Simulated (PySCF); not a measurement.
C₃H₈S, SMILES CCCS (GFN2-xTB optimised geometry):

```
12

C      1.863    -0.473     0.000
C      0.339    -0.473     0.000
C     -0.207     0.945     0.000
S     -2.031     0.988     0.092
H      2.246     0.043    -0.878
H      2.240    -1.493    -0.009
H      2.245     0.028     0.887
H     -0.031    -0.999     0.882
H     -0.027    -1.003    -0.883
H      0.127     1.492     0.882
H      0.099     1.493    -0.892
H     -2.246     0.314    -1.037
```

Method: PySCF 2.14.0 with B3LYP/def2-TZVP.

Q: What are the frontier orbital energies and the dipole moment?

A: HOMO-2 -9.47 eV, HOMO-1 -8.70 eV, HOMO -6.46 eV, LUMO 0.22 eV, LUMO+1 1.07 eV; dipole moment 1.73 D.

On the same geometry PBE/def2-TZVP (PySCF) gives HOMO-2 -8.21 eV, HOMO-1 -7.66 eV, HOMO -5.45 eV, LUMO -0.40 eV, LUMO+1 0.53 eV; dipole moment 1.73 D.

Meta-Löwdin charges at B3LYP/def2-TZVP: C1 -0.33, C2 -0.18, C3 -0.24, S4 -0.10, H5 0.11, H6 0.11, H7 0.11, H8 0.11, H9 0.10, H10 0.12, H11 0.11, H12 0.08.
